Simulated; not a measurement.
Values are calculated unless marked as measured or tabulated.
All-electron atom: the nobelium ion No52+ in [Kr] 4d10 4f4 (the NIST ground configuration).

Level of theory: scalar-relativistic Kohn-Sham, SCAN, spin-polarised, spherical densities, finite nucleus; open shells are filled with parallel spins first (spin-orbit coupling, left out, can overturn this in heavy ions); meta-GGA in the generalised Kohn-Sham scheme; Fermi nuclear charge, rms radius 5.9 fm (estimated from 0.836 A^(1/3) + 0.57 fm) (a radial shooting solver on a logarithmic mesh with Libxc functionals).

Energy parts (eV):
total: -944124.81
kinetic: 1177963.60
electron-nucleus: -2314889.41
Hartree: 205510.81
exchange-correlation: -12709.81

Orbitals (lengths in bohr, moments of r in powers of bohr; <r^-3> diverges for s and p1/2):
| orbital | occ. | eigenvalue (eV) | <r^-3> | <1/r> |
|---|---|---|---|---|
| 1s up | 1 | -152612.2 | - | 149.8 |
| 1s down | 1 | -152612.2 | - | 149.8 |
| 2s up | 1 | -31797.65 | - | 35.43 |
| 2s down | 1 | -31797.08 | - | 35.43 |
| 2p up | 3 | -25819.64 | 74800 | 27.64 |
| 2p down | 3 | -25819.07 | 74810 | 27.64 |
| 3s up | 1 | -10123.44 | - | 12.97 |
| 3s down | 1 | -10114.71 | - | 12.98 |
| 3p up | 3 | -8489.090 | 19200 | 10.83 |
| 3p down | 3 | -8478.673 | 19250 | 10.85 |
| 3d up | 5 | -7304.128 | 1911 | 9.893 |
| 3d down | 5 | -7295.471 | 1916 | 9.904 |
| 4s up | 1 | -4339.859 | - | 5.961 |
| 4s down | 1 | -4325.830 | - | 5.947 |
| 4p up | 3 | -3769.976 | 6086 | 5.171 |
| 4p down | 3 | -3757.450 | 6050 | 5.158 |
| 4d up | 5 | -3302.162 | 592.9 | 4.743 |
| 4d down | 5 | -3289.070 | 588.8 | 4.730 |
| 4f up | 4 | -2885.136 | 146.6 | 4.452 |

The highest occupied level is 4f up at -2885.1 eV. For comparison, the ionisation energy in NIST's Atomic Spectra Database is 2860 eV (theoretical). In exact Kohn-Sham theory the highest level is minus the ionisation energy, but local and semilocal functionals leave it too shallow, through self-interaction and a potential that decays too fast; potentials with the right tail come closer. Spin moment in Bohr magnetons: 4. The electron density at the nucleus is 1.633e+07 e/bohr^3 (large components only). The density falls to 0.001 e/bohr^3 at r = 0.83 bohr.

Empty levels of this run are not shown, since the potential may be unsettled where no density lies.

Run time: the calculation behind this took 0.23 s (wall time) on one thread (processor not recorded).
